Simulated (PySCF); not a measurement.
# Finite-field polarisability of Li- (lithium, charge -1)

[He] 2s2, closed-shell 1S. All numbers are calculated (PySCF 2.14, no relativity, point nucleus, in aug-cc-pVDZ). Frozen: 1s2. Energy changes in a uniform field (μhartree):

| axis | F (au) | HF | MP2 | CCSD | CCSD(T) |
| --- | --- | --- | --- | --- | --- |
| x | 0.00044 | -101.697 | -93.403 | -74.735 | -74.735 |
| x | 0.00088 | -405.103 | -372.316 | -299.461 | -299.461 |

Task: Derive α along x at CCSD(T) from the two fields.

Result: With ΔE = −αF²/2 − γF⁴/24, α = −(16 ΔE(F) − ΔE(2F))/(6F²) = 771.6 bohr³.

Task: And the mean polarisability at each level?

Result: HF 1052, MP2 966.0, CCSD 771.6, CCSD(T) 771.6 bohr³.

The polarisability of an anion needs two sets of diffuse s and p functions; this basis lacks them, so these values show the method and not the converged property.

A double-zeta set is small for polarisabilities.
